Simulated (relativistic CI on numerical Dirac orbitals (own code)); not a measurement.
## Mc LXIX: sensitivity of the levels to the model

Base calculation: Dirac-Coulomb-Breit CI, KLI orbitals optimised for each configuration, model QED (radiative potential, 1s self-energy scaled to tabulated hydrogen-like ionisation energies up to Z = 110 and extrapolated), unscaled Slater integrals.

Configuration list (outside the closed core [Ar] 3d10): 4s²4p⁶4d¹⁰4f, 4s²4p⁶4d⁹4f², 4s²4p⁵4d¹⁰4f², 4s²4p⁶4d¹⁰5s, 4s²4p⁶4d¹⁰5p, 4s²4p⁶4d⁹4f5s, 4s4p⁶4d¹⁰4f², 4s²4p⁶4d¹⁰5d, 4s²4p⁶4d⁹4f5p, 4s²4p⁶4d¹⁰5f, 4s²4p⁶4d¹⁰5g, 4s²4p⁵4d¹⁰4f5s, 4s²4p⁶4d¹⁰6s, 4s²4p⁶4d⁹4f5f, 4s²4p⁶4d¹⁰6p, 4s²4p⁶4d¹⁰6d, 4s²4p⁶4d¹⁰6f, 4s4p⁶4d¹⁰5s², 4s²4p⁶4d¹⁰7s, 4s²4p⁶4d¹⁰7d, 4s²4p⁶4d¹⁰8s, 4s4p⁶4d¹⁰4f5p. Double excitations out of closed p, d and f shells are left out; levels of such configurations are missing from the list, as are those of other unlisted configurations, and high levels can miss mixing partners.

Variants: (1) P86 correlation estimate; (2) one mean potential for all configurations. Shifts of the energy above 4s²4p⁶4d¹⁰4f ²F°5/2, in eV, for the lowest level and the first level of each name with at least 55 % of one term (blank where a level changes its place among those of its configuration and J or its character, or is not in the variant):

```json
{"Level": "4s²4p⁶4d¹⁰4f ²F°5/2", "Base": "0.000", "Δ(1)": "0.000", "Δ(2)": "0.000"}
{"Level": "4s²4p⁶4d¹⁰4f ²F°7/2", "Base": "53.840", "Δ(1)": "0.000", "Δ(2)": "+0.008"}
{"Level": "4s²4p⁶4d⁹4f² ⁴F3/2", "Base": "400.415", "Δ(1)": "-2.090", "Δ(2)": "-0.404"}
{"Level": "4s²4p⁶4d⁹4f² ⁴K15/2", "Base": "455.319", "Δ(1)": "-2.090", "Δ(2)": "-0.410"}
{"Level": "4s²4p⁶4d⁹4f² ²L17/2", "Base": "463.550", "Δ(1)": "-2.090", "Δ(2)": "-0.410"}
{"Level": "4s²4p⁶4d⁹4f² ²K15/2", "Base": "479.412", "Δ(1)": "-2.090", "Δ(2)": "-0.409"}
{"Level": "4s²4p⁶4d⁹4f² ²I13/2", "Base": "481.577", "Δ(1)": "-2.090", "Δ(2)": "-0.408"}
{"Level": "4s²4p⁶4d⁹4f² ⁴K17/2", "Base": "508.669", "Δ(1)": "-2.090", "Δ(2)": "-0.415"}
{"Level": "4s²4p⁶4d⁹4f² ⁴I15/2", "Base": "519.094", "Δ(1)": "-2.090", "Δ(2)": "-0.414"}
```

At this charge energies of transitions that change n are usually good to better than 1 %, and those within a shell (Δn = 0) to a few per cent.

Ionisation energy from the two ground configurations alone: base 4739.83 eV.

LS names give the leading component of a level, which can be under half, so a name can repeat, a term be missing and a line seem to break the LS rules.

Cost: 3 timed runs behind this needed 3.4 to 3.8 s of wall time each, on one thread of AMD EPYC 7R43 (Zen 3). The hosts were shared with other jobs.
